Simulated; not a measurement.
C$_{5}$H$_{5}$Tl, charge -1, doublet, geometry from GFN2-xTB (such geometries of metal compounds can be far from the true shape) (a state made from the parent by changing its charge; the spin is typed, not shown lowest) (core potentials on Tl) (a gas-phase anion, which may not be bound at this level); SVWN5/def2-SVP.

Input for the program:
Input:
```yaml
crystal:
  periodic: [false, false, false]
  atoms:
    - {symbol: Tl, position_ang: [0.49955650, 0.05432898, -0.46385406]}
    - {symbol: C, position_ang: [-0.57076830, -1.21031528, 1.33460886]}
    - {symbol: C, position_ang: [-1.77067056, -1.01348084, 0.53804571]}
    - {symbol: C, position_ang: [-2.04537472, 0.32974821, 0.39952375]}
    - {symbol: C, position_ang: [-1.04926125, 1.12938587, 1.09332463]}
    - {symbol: C, position_ang: [-0.10995592, 0.16341922, 1.80270906]}
    - {symbol: H, position_ang: [-0.51638746, -2.06795827, 2.00917007]}
    - {symbol: H, position_ang: [-2.39607902, -1.82261880, 0.17164438]}
    - {symbol: H, position_ang: [-2.92084912, 0.74336513, -0.09297552]}
    - {symbol: H, position_ang: [-1.35954621, 2.05486012, 1.58399992]}
    - {symbol: H, position_ang: [0.00496998, 0.29916092, 2.89106764]}
basis:
  gaussian:
    orbitals: def2-SVP
hamiltonian:
  xc: {name: SVWN5}
total_charge: -1
magnetization: {spin_polarized: true, initial_magnetization: 1}
accuracy: high
```

It wrote (shortened):

```
Functional definition: SVWN5
3027 factors; integrals over basis functions are off by at most 3.3e-9 eV
mean field evaluation 1: about -9892.1259 eV, gradient 3.6e1 eV
mean field evaluation 2: about -9827.1924 eV, gradient 1.0e2 eV
mean field evaluation 4: about -9898.9763 eV, gradient 1.2e1 eV
mean field evaluation 8: about -9900.2108 eV, gradient 4.1e-1 eV
mean field evaluation 16: about -9900.2073 eV, gradient 3.3e-4 eV
mean field evaluation 32: about -9899.1907 eV, gradient 6.0e0 eV
mean field evaluation 64: about -9899.1014 eV, gradient 2.2e0 eV
mean field evaluation 96: about -9899.2937 eV, gradient 1.1e1 eV
mean field -9900.20731706 eV, -363.8259083004 hartree, gradient 5.0e-8 eV, S^2 0.751086; 10 other end points of the search recorded, 0 dependent functions left out
reference -9900.20732084 eV, -363.8259084392 hartree; 29, 28 occupied and 92, 93 virtual orbitals, 3027 factors
Total energy: -9900.20732084 eV, -363.8259084392 hartree
```
